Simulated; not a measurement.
A made-up structure of C₂H₄OSi, closed shell:

```
atom    x (Å)    y (Å)    z (Å)
  C1  -0.1684   1.6206  -0.1422
  C2   0.0041   0.3278   0.0462
  O3   0.5904  -0.3592   1.1191
 Si4   0.0545  -1.4441  -0.0610
  H5  -0.6481   1.9741  -1.0442
  H6  -0.2462   0.5666  -0.9558
  H7   1.0998  -2.1665  -0.8145
  H8  -1.0959  -2.2966   0.3021
```

It is relaxed with PBE-D4/def2-SVP and then PBE0-D4/def2-TZVP. Atoms count as bonded within 1.22 times the sum of their covalent radii (H–H: 0.88 Å). The end point is not checked to be a true minimum.

Does its bonding change? (Judge from chemistry; the calculation decides.)

By the calculation: Yes. Formed: C1–H6; broken: C2–H6.

Where it ends: The first stage lowers the energy by 4.41 eV in 17 steps. It ends as C₂H₄OSi (C=C1O[SiH2]1):
```
atom    x (Å)    y (Å)    z (Å)
  C1  -0.2311   1.3227  -0.6995
  C2  -0.0772   0.1072  -0.2143
  O3   0.1426  -0.3190   1.1035
 Si4   0.0825  -1.6413   0.0524
  H5  -0.1977   2.1931  -0.0533
  H6  -0.3939   1.4629  -1.7590
  H7   1.3504  -2.3671  -0.1660
  H8  -1.0853  -2.5359   0.1859
```

For scale, one of the runs: PBE0-D4/def2-TZVP relaxation, 154 basis functions, launched by `dft run in.yaml --threads 2 --pin off --events-out ev --progress --plain --max-ram 4352MiB`. Hardware: 2 CPU threads of an Intel Xeon Platinum 8259CL, shared host. Wall time about 23 s.
